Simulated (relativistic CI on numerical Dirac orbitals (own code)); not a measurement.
**Electric-dipole transitions in Ra⁴²⁺**

Calculated at this level of theory: Dirac-Coulomb-Breit CI, KLI orbitals optimised for each configuration, QED by a radiative potential, unscaled Slater integrals (own radial code, finite nucleus).

Configuration list (outside the closed core [Ar] 3d10): 4s²4p⁶4d¹⁰, 4s²4p⁶4d⁹4f, 4s²4p⁵4d¹⁰4f, 4s4p⁶4d¹⁰4f, 4s²4p⁶4d⁹5s, 4s²4p⁶4d⁹5p, 4s²4p⁶4d⁹5d, 4s²4p⁵4d¹⁰5s, 4p⁶4d¹⁰4f², 4p⁶4d⁹4f³, 4p⁵4d¹⁰4f³, 4p⁶4d⁹4f²5s, 4p⁶4d⁹4f²5p, 4p⁶4d⁹4f²5d. Double excitations out of closed p, d and f shells are left out; levels of such configurations are missing from the list, as are those of other unlisted configurations, and high levels can miss mixing partners. These lack a partner that the ground configuration has and come out too high: 4s²4p⁵4d¹⁰5s.

```tsv
λ vac (Å)	Lower	Upper	A (s⁻¹)	log gf	S velocity/length
13.074	4s²4p⁶4d¹⁰ ¹S0 [1]	4s²4p⁵4d¹⁰5s ¹P°1 [65]	7.52e+12	-0.24	0.92
15.290	4s²4p⁶4d¹⁰ ¹S0 [1]	4s²4p⁶4d⁹5p ¹P°1 [44]	5.52e+12	-0.24	0.98
16.070	4s²4p⁶4d¹⁰ ¹S0 [1]	4s²4p⁶4d⁹5p ³D°1 [38]	3.97e+12	-0.34	0.93
19.163	4s²4p⁶4d⁹4f ³H°5 [4]	4s²4p⁶4d⁹5d ³G4 [51]	1.00e+12	-0.30	0.93
26.668	4s²4p⁶4d⁹4f ¹D°2 [15]	4s²4p⁵4d¹⁰4f ³F2 [39]	2.73e+12	0.16	0.89
26.863	4s²4p⁶4d⁹4f ³D°2 [17]	4s²4p⁵4d¹⁰4f ³D3 [40]	2.39e+12	0.26	0.90
26.961	4s²4p⁶4d⁹4f ³H°5 [18]	4s²4p⁵4d¹⁰4f ³G4 [41]	4.42e+12	0.64	0.91
26.989	4s²4p⁶4d⁹4f ³H°4 [14]	4s²4p⁵4d¹⁰4f ³G3 [36]	4.58e+12	0.54	0.91
26.993	4s²4p⁶4d⁹5s ³D2 [33]	4s²4p⁵4d¹⁰5s ³P°1 [75]	6.45e+12	0.32	0.86
27.066	4s²4p⁶4d⁹4f ³G°3 [16]	4s²4p⁵4d¹⁰4f ³F2 [39]	2.20e+12	0.08	0.90
27.259	4s²4p⁶4d⁹4f ³G°4 [20]	4s²4p⁵4d¹⁰4f ³G4 [41]	2.01e+12	0.30	0.93
27.312	4s²4p⁶4d⁹4f ³F°3 [19]	4s²4p⁵4d¹⁰4f ³D3 [40]	2.53e+12	0.30	0.93
27.381	4s²4p⁶4d⁹4f ³G°4 [20]	4s²4p⁵4d¹⁰4f ³D3 [40]	1.93e+12	0.18	0.90
27.550	4s²4p⁶4d⁹4f ³G°3 [16]	4s²4p⁵4d¹⁰4f ³G3 [36]	1.85e+12	0.17	0.94
33.595	4s²4p⁵4d¹⁰4f ¹F3 [27]	4s4p⁶4d¹⁰4f ¹F°3 [62]	1.37e+12	0.21	0.94
33.696	4s²4p⁵4d¹⁰4f ³G5 [26]	4s4p⁶4d¹⁰4f ³F°4 [58]	2.34e+12	0.56	0.94
33.764	4s²4p⁵4d¹⁰4f ³G4 [24]	4s4p⁶4d¹⁰4f ³F°3 [55]	2.33e+12	0.45	0.94
34.411	4s²4p⁶4d¹⁰ ¹S0 [1]	4s²4p⁶4d⁹4f ¹P°1 [21]	8.56e+12	0.66	0.69
34.493	4s²4p⁵4d¹⁰4f ³F4 [28]	4s4p⁶4d¹⁰4f ³F°4 [58]	1.06e+12	0.23	0.94
41.683	4s²4p⁶4d⁹4f ¹D°2 [9]	4s²4p⁵4d¹⁰4f ¹D2 [29]	7.08e+11	-0.04	0.82
42.817	4s²4p⁶4d⁹4f ³F°4 [10]	4s²4p⁵4d¹⁰4f ³F4 [28]	5.86e+11	0.16	0.88
43.064	4s²4p⁶4d⁹4f ³H°5 [4]	4s²4p⁵4d¹⁰4f ³G4 [24]	1.44e+12	0.56	0.86
43.071	4s²4p⁶4d⁹5s ¹D2 [31]	4s²4p⁵4d¹⁰5s ¹P°1 [65]	2.04e+12	0.23	0.80
43.114	4s²4p⁶4d⁹4f ³H°6 [8]	4s²4p⁵4d¹⁰4f ³G5 [26]	1.39e+12	0.63	0.86
43.133	4s²4p⁶4d⁹4f ³F°3 [6]	4s²4p⁵4d¹⁰4f ³F3 [25]	5.18e+11	0.00	0.89
43.160	4s²4p⁶4d⁹4f ³G°5 [11]	4s²4p⁵4d¹⁰4f ³F4 [28]	1.05e+12	0.42	0.86
43.167	4s²4p⁶4d⁹5s ³D3 [30]	4s²4p⁵4d¹⁰5s ³P°2 [64]	1.90e+12	0.42	0.78
43.189	4s²4p⁶4d⁹4f ³P°1 [3]	4s²4p⁵4d¹⁰4f ³D1 [22]	7.06e+11	-0.23	0.87
43.215	4s²4p⁶4d⁹4f ³D°2 [5]	4s²4p⁵4d¹⁰4f ³D2 [23]	6.67e+11	-0.03	0.89
43.269	4s²4p⁶4d⁹4f ³G°4 [7]	4s²4p⁵4d¹⁰4f ³F3 [25]	1.15e+12	0.35	0.86
43.463	4s²4p⁶4d⁹4f ³F°4 [10]	4s²4p⁵4d¹⁰4f ¹F3 [27]	6.72e+11	0.12	0.85
43.780	4s²4p⁶4d⁹4f ³F°3 [6]	4s²4p⁵4d¹⁰4f ³D2 [23]	7.61e+11	0.04	0.86
43.883	4s²4p⁶4d⁹4f ³G°4 [7]	4s²4p⁵4d¹⁰4f ³G4 [24]	2.49e+11	-0.19	0.90
43.980	4s²4p⁶4d⁹4f ³D°3 [12]	4s²4p⁵4d¹⁰4f ¹F3 [27]	6.72e+11	0.13	0.89
44.478	4s²4p⁶4d⁹4f ³G°5 [11]	4s²4p⁵4d¹⁰4f ³G5 [26]	2.81e+11	-0.04	0.92
65.107	4s²4p⁶4d⁹5p ³F°3 [35]	4s²4p⁶4d⁹5d ³F3 [53]	4.66e+11	0.32	0.98
65.190	4s²4p⁶4d⁹5p ³P°2 [34]	4s²4p⁶4d⁹5d ³D2 [52]	6.56e+11	0.32	0.98
65.796	4s²4p⁶4d⁹5p ³F°2 [37]	4s²4p⁶4d⁹5d ³G3 [67]	8.12e+11	0.57	1.01
65.995	4s²4p⁶4d⁹5p ³F°3 [35]	4s²4p⁶4d⁹5d ³G4 [51]	8.10e+11	0.68	1.02
82.344	4s²4p⁶4d⁹5s ³D2 [33]	4s²4p⁶4d⁹5p ³F°3 [48]	4.08e+11	0.46	1.01
82.395	4s²4p⁶4d⁹5s ³D3 [30]	4s²4p⁶4d⁹5p ³F°4 [42]	4.10e+11	0.57	1.00
101.43	4s²4p⁶4d⁹5p ³D°2 [49]	4s²4p⁶4d⁹5d ³F3 [72]	2.31e+11	0.40	0.99
101.82	4s²4p⁶4d⁹5p ³D°3 [45]	4s²4p⁶4d⁹5d ³F4 [61]	2.14e+11	0.48	1.00
101.86	4s²4p⁶4d⁹5p ³F°3 [48]	4s²4p⁶4d⁹5d ³G4 [70]	2.91e+11	0.61	1.00
101.88	4s²4p⁶4d⁹5p ³F°4 [42]	4s²4p⁶4d⁹5d ³G5 [57]	2.91e+11	0.70	1.00
```

Terms are leading LS components. Brackets give the number of a level in order of energy, since labels repeat. The list gives strong lines, with weight on those to low levels, among the lowest 200 of 2548 levels, so that lines to higher ones, which can be the strongest, are missing. Levels whose partners in the same complex of configurations lie outside the list can be far off, and so can their lines. Rates are taken at the computed energies, electric ones in the length gauge. A velocity-to-length ratio far from 1 marks an uncertain rate.

At this charge energies of transitions that change n are usually good to better than 1 %, and those within a shell (Δn = 0) to a few per cent.

LS names give the leading component of a level, which can be under half, so a name can repeat, a term be missing and a line seem to break the LS rules.

Timing: the run behind this took 3.1 s of wall time on one thread of Arm Neoverse N1. The host was shared, so the time is rough.
